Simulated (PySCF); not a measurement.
## Two-component Hartree-Fock for Bh⁶²⁺ (bohrium, charge +62)

Start: [Kr] 4d9; 4d3/2 filled at m_j = -3/2, -1/2, +1/2, +3/2; 4d5/2 filled at m_j = -3/2, -1/2, +1/2, +3/2, +5/2. Calculated with PySCF 2.14 in an even-tempered Gaussian basis (16 s from 11 bohr⁻², ratio 2.8; 14 p from 15 bohr⁻², ratio 2.8; 9 d from 15 bohr⁻², ratio 2.8; 3 f from 61 bohr⁻², ratio 3): generalised Hartree-Fock with the X2C-1e Hamiltonian and a Gaussian nucleus; one run each with spin-orbit coupling (SO) switched off, then screened by Boettger's factors.

```tsv
spinor shell	electrons	ε, spin-free (eV)	ε, screened SO (eV)	weight of nominal j (screened SO)	rms radius, screened SO (bohr)
1s1/2	2	-173645.0	-173422.4	1.000	0.0118
2s1/2	2	-37577.1	-37504.8	1.000	0.0484
2p1/2	2	-30065.6	-36468.0	1.000	0.0398
3s1/2	2	-12554.4	-12530.0	1.000	0.124
3p1/2	2	-10495.6	-12057.0	1.000	0.116
3p3/2	4	-10495.6	-9991.6	1.000	0.139
3d3/2	4	-9083.8	-9303.1	1.000	0.119
3d5/2	6	-9083.8	-8924.0	1.000	0.124
4s1/2	2	-5652.8	-5644.1	1.000	0.255
4p1/2	2	-4908.7	-5427.6	1.000	0.252
4p3/2	4	-4908.7	-4738.2	1.000	0.291
4d3/2	4	-4358.3	-4431.3	1.000	0.274
4d5/2	5	-4358.3	-4304.5	1.000	0.283
```

(1) Where does 2p3/2 lie, and what is the 2p spin-orbit splitting (screened SO)?

```json
{"quantity": "E (hartree)", "spin-free": "-38422.94633", "screened SO": "-38681.72734"}
{"quantity": "M_J", "spin-free": "5/2", "screened SO": "5/2"}
{"quantity": "⟨J²⟩", "spin-free": "8.750", "screened SO": "8.750"}
{"quantity": "⟨L²⟩", "spin-free": "6.000", "screened SO": "6.496"}
{"quantity": "⟨S²⟩", "spin-free": "0.750", "screened SO": "1.247"}
```

Each row is a mean over spinors that exchange with the open shell spreads, by up to 22.489 eV (4p3/2).

Breit and QED terms are absent; they matter most for the inner s and p1/2 levels.

Densities and radii are taken from the X2C orbitals without a picture-change correction, which distorts them close to the nucleus.

Without spin-orbit coupling the j labels of p, d and f shells carry no meaning; the spin-free column gives the mean over the occupied spinors of each nl shell.

Results:

(1) At -28101.1 eV, 8366.9 eV above 2p1/2.
